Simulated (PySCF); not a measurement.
# Er(MeCOO)3 at several levels of theory

Computed with PySCF 2.14.0 (density fitting, no spin-orbit coupling) at the geometry relaxed with PBE0:

```xyz
22
Er(MeCOO)3 (singlet in the valence; each metal's 4f electrons, 11 of them, lie in its core potential, out of spins and levels)
Er    0.0000    0.0000   -0.0001
O     2.0211    0.0000    1.0821
O     2.0137    0.0000   -1.1066
C     2.6588    0.0000   -0.0158
C     4.1546    0.0000   -0.0095
H     4.5520    0.0000   -1.0304
H     4.5105    0.8834    0.5401
H     4.5105   -0.8834    0.5401
O    -1.0105    1.7503    1.0821
O    -1.0069    1.7439   -1.1066
C    -1.3294    2.3026   -0.0158
C    -2.0773    3.5980   -0.0095
H    -2.2760    3.9421   -1.0304
H    -3.0204    3.4645    0.5401
H    -1.4902    4.3479    0.5401
O    -1.0105   -1.7503    1.0821
O    -1.0068   -1.7439   -1.1066
C    -1.3294   -2.3026   -0.0158
C    -2.0773   -3.5980   -0.0095
H    -2.2759   -3.9421   -1.0304
H    -1.4902   -4.3480    0.5401
H    -3.0203   -3.4645    0.5401
```

```json
{"level": "PBE0", "basis": "Er lcecp-1-SVP with ECP57, O def2-SVP, C def2-SVP, H def2-SVP", "state": "singlet", "HOMO (eV)": "-8.35", "gap (eV)": "7.91", "charge on Er1 (e)": "1.18", "population of f-type functions on Er1 (polarisation alone where 4f lies in the core)": "0.06", "dipole about the centre of mass (D)": "0.24", "largest force component (eV/Å)": "0.02"}
{"level": "CAM-B3LYP", "basis": "the same", "state": "singlet", "HOMO (eV)": "-9.79", "gap (eV)": "10.49", "charge on Er1 (e)": "1.10", "population of f-type functions on Er1 (polarisation alone where 4f lies in the core)": "0.06", "dipole about the centre of mass (D)": "0.23", "largest force component (eV/Å)": "0.08"}
{"level": "TPSS", "basis": "the same", "state": "singlet", "HOMO (eV)": "-6.70", "gap (eV)": "5.41", "charge on Er1 (e)": "1.07", "population of f-type functions on Er1 (polarisation alone where 4f lies in the core)": "0.06", "dipole about the centre of mass (D)": "0.22", "largest force component (eV/Å)": "0.98"}
{"level": "revPBE", "basis": "the same", "state": "singlet", "HOMO (eV)": "-6.52", "gap (eV)": "5.18", "charge on Er1 (e)": "0.99", "population of f-type functions on Er1 (polarisation alone where 4f lies in the core)": "0.06", "dipole about the centre of mass (D)": "0.23", "largest force component (eV/Å)": "1.31"}
```

In the lcecp rows the 4f levels are missing from HOMO and gap, and the state counts the valence alone.

Charges are Mulliken's, which hang on the basis. The relaxation used the grid (50, 194), these runs (75, 302) or, all-electron (x2c bases, spin-free X2C Hamiltonian), (99, 590).

Question: What does BLYP with Er lcecp-1-SVP with ECP57, O def2-SVP, C def2-SVP, H def2-SVP give here?

Answer: state singlet, HOMO (eV) -6.44, gap (eV) 5.14, charge on Er1 (e) 0.90, population of f-type functions on Er1 (polarisation alone where 4f lies in the core) 0.06, dipole about the centre of mass (D) 0.23, largest force component (eV/Å) 1.33. Time: 30 s on 4 threads of Arm Neoverse V2, with other jobs on the host, from an already converged density.

In the first row's basis the gap widens with exact exchange: 5.1 to 5.4 eV for BLYP, revPBE, TPSS (none); 7.9 eV for PBE0 (a fixed share); 10.5 eV for CAM-B3LYP (rising or full at long range).

No frequency check is given that shows the relaxed geometry to be a minimum. An lcecp potential fixes the number of 4f electrons, so in runs with it no electron can move into or out of that shell.
